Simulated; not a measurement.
Results of a calculation; reference values are marked as such.
Valence configurations of At IV. Level of theory: Dirac Kohn-Sham, BLYP, spin-unpolarised, spherical densities, finite nucleus; open shells are shared between the two j in proportion to 2j + 1; Fermi nuclear charge, rms radius 5.5391 fm (a radial shooting solver on a logarithmic mesh with Libxc functionals). Energies are relative to [Hg] 6p2; eigenvalues in eV.

valence                     E (eV)  e(4f5/2)  e(4f7/2)  e(5d3/2)  e(5d5/2)  e(6p1/2)
[Hg] 6p2                     0.000   -227.52   -221.02   -71.553   -67.586   -35.326
[Xe] 4f14 5d10 6s1.5 6p2.5   7.293   -228.38   -221.89   -72.335   -68.358   -35.754
[Xe] 4f14 5d10 6s1 6p3      14.644   -229.24   -222.75   -73.108   -69.121   -36.175
[Xe] 4f14 5d10 6p4          29.515   -230.94   -224.44   -74.626   -70.618   -36.997
[Xe] 4f14 5d9 6s2 6p3       38.358   -234.69   -228.19   -76.813   -72.699   -37.308
[Xe] 4f14 5d9 6p5           69.385   -238.02   -231.52   -79.772   -75.617   -38.901
[Xe] 4f14 5d8 6s2 6p4       80.150   -241.91   -235.40   -82.010   -77.749   -39.228
[Xe] 4f13 5d10 6s2 6p3      201.38   -249.96   -243.29   -79.288   -74.970   -37.654
[Xe] 4f13 5d10 6p5          232.79   -253.31   -246.63   -82.280   -77.923   -39.262
[Xe] 4f12 5d10 6s2 6p4      423.37   -272.98   -266.13   -87.185   -82.515   -39.949

NIST lists [Hg] 6p2 as the ground configuration; this level of theory agrees among the configurations tried. The energies are those of spherical spin-averaged densities, not of single terms.

Run times: 10 timed runs behind this took 0.16 to 0.17 s of wall time each (median 0.17 s), on one thread (processor not recorded).
